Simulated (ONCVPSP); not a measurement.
## Hardness and transferability of assorted potentials

Generated with ld1.x 7.5 (TM, RRKJ, ultrasoft, PAW), atompaw 4.2 or ONCVPSP 4.0.1. The cutoff is in Ry: for ld1.x and atompaw files where the sum of valence levels is converged to 10 mRy in a Bessel basis, for ONCV files where the hardest occupied wave has 1 mHa per electron of residual kinetic energy. The error is the largest all-electron minus pseudo excitation energy over each file’s own test configurations (ionisations up to +4, promotions, holes and added fractions of an electron), all of which were solved. The labels leave out finer settings (local radius, basis sizes, second energies), which also bear on the numbers. Spin-polarised tests are not counted. The rows are a selection from randomly drawn settings: files with unsolved tests, undetermined cutoffs or missed reference levels are left out.

A true bound ghost makes a file unfit for plane-wave use even where its test errors are small: the radial tests pick states by their node count and pass the ghost by.

| element | potential | cutoff (Ry) | largest error (meV) | bound ghosts |
| --- | --- | --- | --- | --- |
| B | ONCV, PBE, non-relativistic, rc 1.10/2.35/2.05 (spd), local smoothed, core correction yes, reference 2s1 2p2, qcut 5.8/6.2/4.2, projectors 2/2/2 | 24 | +190 | none |
| Se | ONCV, PBE, scalar-relativistic, rc 1.05/0.85/0.70 (spd), local smoothed, core correction no, reference 3s2 3p6 3d10 4s2 4p3, qcut 15/18.9/23.8, projectors 2/2/2 | 427 | +19 | none |
| Se | ONCV, PBEsol, scalar-relativistic, rc 1.60/1.90 (sp), local smoothed, core correction no, reference 4s1.75 4p4.25, qcut 5.1/4.1, projectors 1/2 | 23 | -25 | none |
| Rb | ONCV, PBE, scalar-relativistic, rc 1.90/2.55/2.20 (spd), local smoothed, core correction yes, reference 4s2 4p6 5s1, qcut 5.6/6.7/4.2, projectors 3/1/2 | 24 | +3.2 | none |
| Te | ONCV, LDA (Perdew-Zunger), scalar-relativistic, rc 1.20/1.30/1.50 (spd), local smoothed, core correction yes, reference 4s2 4p6 4d10 5s2 5p4, qcut 7.8/12.8/10.6, projectors 2/2/2 | 107 | -108 | none |
| Hf | ONCV, PBE, scalar-relativistic, rc 1.80/1.30/2.95 (spd), local smoothed, core correction yes, reference 5s2 5p6 5d2 6s1, qcut 8.6/7.2/5.5, projectors 3/2/1 | 48 | -172 | none |
| Pa | ONCV, LDA (Perdew-Wang 92), scalar-relativistic, rc 2.40/1.90/3.75/1.90 (spdf), local smoothed, core correction no, reference 5f1 6s2 6p6 6d2 7s2, qcut 4.4/4.2/4.8/9.5, projectors 2/2/2/2 | 77 | -47 | none |
| Pu | ONCV, revPBE, scalar-relativistic, rc 2.35/2.90/2.30/1.30 (spdf), local smoothed, core correction yes, reference 5f6 6s2 6p6 7s1 7p1, qcut 6.4/6.1/3.9/9.9, projectors 2/2/3/2 | 106 | -13 | s |
| Fm | ONCV, LDA (Perdew-Wang 92), scalar-relativistic, rc 2.25/1.90/2.05/1.10 (spdf), local smoothed, core correction yes, reference 5f12 6s2 6p6 7s1, qcut 6.2/6.1/4.6/16.5, projectors 2/2/1/2 | 185 | +14 | s |

Task: Fill in the row for Cs: ONCV, LDA (Perdew-Wang 92), scalar-relativistic, rc 3.00/3.25/2.85 (spd), local smoothed, core correction yes, reference 5s2 5p6 6s1, qcut 5/4.6/3.2, projectors 2/2/2.

Result: cutoff 13 Ry, largest error -104 meV, bound ghosts: none.

Time and hardware: 10 timed runs behind this took 2.8 to 10 s of wall time each (median 5.3 s), on one thread (processor not recorded).
